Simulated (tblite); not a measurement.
A structure optimised at GFN2-xTB (Å):
```
atom  x, y, z in Å
C1     1.118   -1.177   -1.753
C2     0.873   -0.411   -0.688
C3    -0.451   -0.177   -0.228
C4    -1.564    0.044    0.190
Si5   -3.291    0.345    0.784
C6    -4.483   -0.590   -0.355
N7     1.846    0.239    0.090
C8     3.201    0.223   -0.076
C9     3.915    1.054    0.973
O10    3.776   -0.378   -0.952
H11    0.303   -1.634   -2.285
H12    2.118   -1.354   -2.100
H13   -3.387   -0.150    2.164
H14   -3.541    1.791    0.733
H15   -4.283   -1.658   -0.345
H16   -4.395   -0.249   -1.383
H17   -5.515   -0.444   -0.046
H18    1.477    0.778    0.860
H19    3.590    2.091    0.918
H20    4.985    1.005    0.794
H21    3.700    0.669    1.968
```

Charge 0, singlet.

Q: Read off the bonds between heavy atoms and their formal orders.

A: C1–C2 1.33 Å (double); C2–C3 1.42 Å (single); C3–C4 1.21 Å (triple); C4–Si5 1.85 Å (single); Si5–C6 1.90 Å (single); C2–N7 1.41 Å (single); N7–C8 1.36 Å (single); C8–C9 1.52 Å (single); C8–O10 1.21 Å (double). Bonds to hydrogen (Å): C1–H11 1.08; C1–H12 1.07; Si5–H13 1.47; Si5–H14 1.47; C6–H15 1.09; C6–H16 1.09; C6–H17 1.09; N7–H18 1.01; C9–H19 1.09; C9–H20 1.09; C9–H21 1.09.

Q: Write the SMILES.

A: `C=C(C#C[SiH2]C)NC(C)=O`, C7H11NOSi. Among its features: amide, alkyne, C=C double bond, Si–H bond and C–Si bond.

Q: What is the point group of this geometry?

A: Cs (tolerance 0.08 Å).

Q: Classify the heavy atoms.

A: C1: terminal =CH2 carbon; C2: vinylic carbon bearing nitrogen; C3: alkyne carbon; C4: alkyne carbon; Si5: SiH2 silicon; C6: Si-methyl carbon; N7: amide nitrogen; C8: amide carbonyl carbon; C9: methyl carbon next to a carbonyl; O10: amide oxygen.

Q: What is the arrangement about C8?

A: It has 3 neighbours (N7, C9, O10) and is planar (angles 124.5°, 123.3° and 112.2°, sum 360.0°, 0.00 Å off the plane of its three neighbours).

Q: What is the arrangement about C4?

A: It has 2 neighbours (C3, Si5) and is linear (angle 178.0°).

These are computed values.

Time and hardware: the GFN2-xTB geometry optimisation behind this (21 atoms in its input) needed 0.35 s (wall time) on one thread of Arm Neoverse V2, with a peak memory of 0.18 GiB. The host was shared with other jobs, which can slow a run.
